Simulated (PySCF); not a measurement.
## Vertical ionisation of several complexes

Computed with PySCF 2.14.0, PBE0, def2-SVP on the ligands and scalar-relativistic core potentials on the metal (def2; Stuttgart 1997 for actinides; CRENBL for Ra), no spin-orbit coupling, vacuum. One electron is taken off at the relaxed geometry; the lower of the one or two spin states computed is given. Charges are Mulliken's.

```tsv
compound	state	point group	M–first ligand (Å)	ionisation energy (eV)	−ε(HOMO) (eV)	state after	change of charge on M (e)	spin on M after (e)
[LaCl4]−	singlet	Td	2.675	6.31	4.56	doublet	0.18	-0.09
[NoH3(H2O)]−	singlet	Cs	2.201	2.91	1.03	doublet	0.26	0.03
[PbOCl]−	singlet	Cs	1.969	2.69	1.02	doublet	0.50	-0.07
[CmOS]−	octet	C∞v	1.865	1.81	0.28	septet	0.78	6.57
[Hg(SH)3]−	singlet	C3h	2.504	4.08	2.24	doublet	0.11	-0.05
```

(1) What follows for compound [PbF3(H2O)]−, state singlet, point group Cs, M–first ligand (Å) 2.104?

One start shape was tried for each compound. Distances are means of the shortest metal–ligand contacts. Open shells may have lower solutions than those found. Where the spin on M lies well between 0 and 1 the hole is shared, which such functionals overdo.

Answers

(1) ionisation energy (eV): 4.91, −ε(HOMO) (eV): 2.64, state after: doublet, change of charge on M (e): 0.42, spin on M after (e): 0.27.

Time and hardware: 18 timed runs behind this (inputs of 3 to 7 atoms) took 0.7 s to 3.1 min of wall time each (median 11 s), on 2 to 4 threads of various Arm Neoverse and Intel Xeon processors. The hosts were shared with other jobs.
